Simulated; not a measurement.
Reaction (hydrogenolysis of the Al–O bond): `[CH3][AlH][O]BN` + H₂ → `[CH3][AlH2]` + `NBO`

Isolated molecules relaxed with PBE0-D4/def2-TZVP; ΔE leaves out vibrations. CCSD(T)/CBS is the MP2 limit (def2-TZVPP, def2-QZVPP) plus CCSD(T) − MP2 in def2-TZVPP, frozen cores. This one scheme is used for every species. Functionals use def2-TZVPP. B3LYP here is the variant with VWN-RPA as its local correlation; programs differ in this. One conformer a species, not always the lowest.

Is it downhill or uphill in electronic energy at CCSD(T)/CBS, and by how much? (Best estimate.)

Computed: Uphill: ΔE = +130.0 kJ/mol.

What do these levels give: r2SCAN-D4, B3LYP-D4, PBE, HF/def2-TZVPP, CCSD/def2-TZVPP, MP2/def2-QZVPP? (Estimate.)

The program gave: r2SCAN-D4 133.3, B3LYP-D4 131.4, PBE 117.7, HF/def2-TZVPP 118.1, CCSD/def2-TZVPP 125.0, MP2/def2-QZVPP 136.6 kJ/mol.

Largest T1 diagnostic among the species: 0.012.

In def2-TZVPP, CCSD(T) changes the Hartree–Fock value by +9.6 kJ/mol (the triples alone add +2.6 kJ/mol) and MP2 changes it by +16.8 kJ/mol. The D4 term adds +6.7 kJ/mol with B3LYP and +4.0 kJ/mol with PBE0; it sums over pairs of atoms, weighted by their polarisabilities, and B3LYP, whose exchange is more repulsive, gets the larger term.

Wall times of runs on species here (2 to 12 atoms): PBE0-D4/def2-TZVPP single point (4 runs), 0.05 to 2.9 s each on 2 to 4 threads; PBE0-D4/def2-TZVP vibrational analysis (3 runs), 0.15 to 62 s each on 2 threads. The processor was Arm Neoverse V1 (where recorded). Some hosts were shared with other jobs. The program was a development build.
